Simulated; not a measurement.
The numbers below are computed, except where a source is named.
Es LXXIII, 27 electrons, occupied as [Ar] 3d9 (the NIST ground configuration). Level of theory: Dirac Kohn-Sham, relativistic LDA (MacDonald-Vosko exchange, VWN5 correlation), spin-unpolarised, spherical densities, finite nucleus; open shells fill j = l - 1/2 first; Fermi nuclear charge, rms radius 5.85 fm (estimated from 0.836 A^(1/3) + 0.57 fm) (a radial shooting solver on a logarithmic mesh with Libxc functionals).

Normalised radial functions P(r) = r R(r) (large component), r in bohr:

r           2p1/2   3d3/2   3d5/2
0.0007009  0.2118  0.0002  0.0000
0.000784   0.2329  0.0003  0.0000
0.0008699  0.2545  0.0003  0.0001
0.000973   0.2800  0.0004  0.0001
0.00108    0.3062  0.0005  0.0001
0.001208   0.3375  0.0007  0.0001
0.00134    0.3697  0.0008  0.0002
0.001499   0.4082  0.0011  0.0003
0.001663   0.4480  0.0013  0.0004
0.00186    0.4958  0.0017  0.0005
0.002064   0.5454  0.0021  0.0007
0.002309   0.6050  0.0027  0.0009
0.002562   0.6668  0.0034  0.0012
0.002865   0.7414  0.0044  0.0017
0.003179   0.8188  0.0055  0.0023
0.003556   0.9121  0.0071  0.0031
0.003946   1.0088  0.0090  0.0041
0.004413   1.1250  0.0116  0.0057
0.004897   1.2451  0.0148  0.0075
0.005477   1.3888  0.0191  0.0103
0.006078   1.5363  0.0243  0.0136
0.006798   1.7112  0.0315  0.0185
0.007543   1.8890  0.0401  0.0244
0.008437   2.0972  0.0519  0.0329
0.009362   2.3056  0.0660  0.0432
0.01047    2.5450  0.0854  0.0578
0.01162    2.7793  0.1083  0.0755
0.013      3.0410  0.1396  0.1002
0.01442    3.2884  0.1761  0.1298
0.01613    3.5532  0.2255  0.1705
0.0179     3.7903  0.2826  0.2186
0.02002    4.0264  0.3586  0.2836
0.02221    4.2176  0.4449  0.3589
0.02484    4.3811  0.5575  0.4587
0.02757    4.4820  0.6825  0.5715
0.03083    4.5233  0.8414  0.7170
0.03421    4.4895  1.0126  0.8764
0.03827    4.3678  1.2225  1.0750
0.04246    4.1727  1.4395  1.2837
0.0475     3.8767  1.6928  1.5317
0.0527     3.5305  1.9397  1.7779
0.05895    3.0964  2.2075  2.0509
0.06541    2.6565  2.4453  2.2996
0.07316    2.1689  2.6725  2.5459
0.08118    1.7280  2.8396  2.7371
0.0908     1.2910  2.9529  2.8825
0.1007     0.9385  2.9813  2.9445
0.1127     0.6284  2.9174  2.9183
0.125      0.4080  2.7670  2.8013
0.1399     0.2386  2.5134  2.5783
0.1552     0.1347  2.2080  2.2936
0.1736     0.0667  1.8298  1.9277
0.1926     0.0317  1.4621  1.5613
0.2154     0.0127  1.0814  1.1726
0.239      0.0049  0.7680  0.8453
0.2674     0.0015  0.4929  0.5519
0.2967     0.0004  0.3022  0.3441
0.3318     0.0001  0.1626  0.1887
0.3682     0.0000  0.0830  0.0983
0.4118     0.0000  0.0359  0.0434
0.457      0.0000  0.0146  0.0181

2p1/2: eigenvalue -30698 eV, 0 radial nodes, <r> = 0.0403 bohr, 90 % of the charge inside 0.0689 bohr. 3d3/2: eigenvalue -9319.2 eV, 0 radial nodes, <r> = 0.118 bohr, 90 % of the charge inside 0.182 bohr. 3d5/2: eigenvalue -9044.8 eV, 0 radial nodes, <r> = 0.123 bohr, 90 % of the charge inside 0.189 bohr.

The run behind this took 0.07 s (wall time) on one thread (processor not recorded).
